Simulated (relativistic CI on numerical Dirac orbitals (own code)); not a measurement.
Radial parameters of Og XCIV

Computed by Dirac-Coulomb-Breit CI, orbitals from a KLI potential per configuration, QED by a radiative potential, unscaled Slater integrals (own radial code, finite nucleus).

Slater integrals F^k, G^k are unscaled and averaged over j, outside the closed core [Ne]; ζ comes from projecting the Hamiltonian with its Breit term on Σ l·s of the shell.

- 3s²3p⁶3d⁷: F^2(3d,3d) = 1.0524e+06, F^4(3d,3d) = 678710, ζ(3d) = 2.0003e+06 cm⁻¹; <r>(3d) = 0.09652, <r^2>(3d) = 0.01081 (bohr units).
- 3s²3p⁵3d⁸: ζ(3p) = 2.0556e+07, F^2(3d,3d) = 1.0519e+06, F^4(3d,3d) = 678380, F^2(3p,3d) = 933370, G^1(3p,3d) = 1.0079e+06, G^3(3p,3d) = 662290, ζ(3d) = 1.9934e+06 cm⁻¹; <r>(3p) = 0.102, <r^2>(3p) = 0.01232, <r>(3d) = 0.09655, <r^2>(3d) = 0.01082 (bohr units).
- 3s²3p⁴3d⁹: F^2(3p,3p) = 902600, ζ(3p) = 2.0562e+07, F^2(3p,3d) = 933180, G^1(3p,3d) = 1.008e+06, G^3(3p,3d) = 662250, ζ(3d) = 1.9866e+06 cm⁻¹; <r>(3p) = 0.102, <r^2>(3p) = 0.01233, <r>(3d) = 0.09659, <r^2>(3d) = 0.01083 (bohr units).

**Question.** Give the Racah parameters of the d shell in 3s²3p⁶3d⁷.

**Answer.** B = F²/49 − 5F⁴/441 = 13782 cm⁻¹ and C = 35F⁴/441 = 53866 cm⁻¹.

Averages of the first 10 configurations, taken without configuration mixing, which lowers the lowest level and can move excited configurations by several eV; other configurations of the list can lie among them:

```csv
Configuration,Parity,States,Average energy above the lowest level (eV)
3s²3p⁶3d⁷,even,120,767.1
3s²3p⁵3d⁸,odd,270,3087.9
3s²3p⁴3d⁹,even,150,5424.0
3s3p⁶3d⁸,even,90,6105.5
3s²3p⁶3d⁶4s,even,420,5498.5
3p⁶3d⁹,even,10,11466.4
3s3p⁵3d⁹,odd,120,8423.5
3s²3p⁶3d⁶4p,odd,1260,6648.8
3s²3p⁶3d⁶4d,even,2100,7547.1
3s²3p⁴3d⁸4s,even,1350,10128.5
```

Run time: the calculation behind this took 2 s (wall time) on one thread (processor not recorded).
